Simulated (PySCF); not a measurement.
**Successive ionisation energies of fermium**

Calculated with PySCF 2.14, two-component X2C-1e (Gaussian nucleus, no Breit or QED terms), each ion in its own even-tempered basis; GMP2 freezes the deep shells of the larger ions and drops the highest virtual spinors; eV.

```json
{"ion": "Fm⁶⁶⁺", "configuration": "[Ar] 3d10 4s2 4p4", "GHF (spin-free)": "4863.4", "GHF (screened spin-orbit)": "4748.9", "GMP2 (screened spin-orbit)": "4749.8", "NIST": "4760 ± 40", "kind": "theoretical"}
{"ion": "Fm⁶⁷⁺", "configuration": "[Ar] 3d10 4s2 4p3", "GHF (spin-free)": "4969.5", "GHF (screened spin-orbit)": "4829.8", "GMP2 (screened spin-orbit)": "4830.8", "NIST": "4840 ± 40", "kind": "theoretical"}
{"ion": "Fm⁶⁸⁺", "configuration": "[Ar] 3d10 4s2 4p2", "GHF (spin-free)": "5053.0", "GHF (screened spin-orbit)": "5405.4", "GMP2 (screened spin-orbit)": "5406.9", "NIST": "5420 ± 50", "kind": "theoretical"}
{"ion": "Fm⁶⁹⁺", "configuration": "[Ar] 3d10 4s2 4p1", "GHF (spin-free)": "5133.5", "GHF (screened spin-orbit)": "5500.4", "GMP2 (screened spin-orbit)": "5500.9", "NIST": "5510 ± 50", "kind": "theoretical"}
{"ion": "Fm⁷⁰⁺", "configuration": "[Ar] 3d10 4s2", "GHF (spin-free)": "5727.6", "GHF (screened spin-orbit)": "5725.2", "GMP2 (screened spin-orbit)": "5728.3", "NIST": "5760 ± 60", "kind": "theoretical"}
{"ion": "Fm⁷¹⁺", "configuration": "[Ar] 3d10 4s1", "GHF (spin-free)": "5831.3", "GHF (screened spin-orbit)": "5828.8", "GMP2 (screened spin-orbit)": "5830.3", "NIST": "5860 ± 60", "kind": "theoretical"}
{"ion": "Fm⁷²⁺", "configuration": "[Ar] 3d10", "GHF (spin-free)": "9314.9", "GHF (screened spin-orbit)": "9199.9", "GMP2 (screened spin-orbit)": "9201.3", "NIST": "9200 ± 70", "kind": "theoretical"}
{"ion": "Fm⁷³⁺", "configuration": "[Ar] 3d9", "GHF (spin-free)": "9494.0", "GHF (screened spin-orbit)": "9381.5", "GMP2 (screened spin-orbit)": "9382.9", "NIST": "9370 ± 90", "kind": "theoretical"}
{"ion": "Fm⁷⁴⁺", "configuration": "[Ar] 3d8", "GHF (spin-free)": "9686.9", "GHF (screened spin-orbit)": "9573.1", "GMP2 (screened spin-orbit)": "9574.2", "NIST": "9570 ± 90", "kind": "theoretical"}
{"ion": "Fm⁷⁵⁺", "configuration": "[Ar] 3d7", "GHF (spin-free)": "9881.5", "GHF (screened spin-orbit)": "9777.5", "GMP2 (screened spin-orbit)": "9777.6", "NIST": "9770 ± 100", "kind": "theoretical"}
{"ion": "Fm⁷⁶⁺", "configuration": "[Ar] 3d6", "GHF (spin-free)": "10065.1", "GHF (screened spin-orbit)": "9972.0", "GMP2 (screened spin-orbit)": "9971.8", "NIST": "9970 ± 110", "kind": "theoretical"}
{"ion": "Fm⁷⁷⁺", "configuration": "[Ar] 3d5", "GHF (spin-free)": "10320.5", "GHF (screened spin-orbit)": "10161.0", "GMP2 (screened spin-orbit)": "10160.9", "NIST": "10160 ± 120", "kind": "theoretical"}
```

(1) Where is the largest relative jump?

Answers

(1) From Fm⁷¹⁺ to Fm⁷²⁺: 5830.3 to 9201.3 eV, where the electron removed from [Ar] 3d10 comes from a deeper shell or subshell.
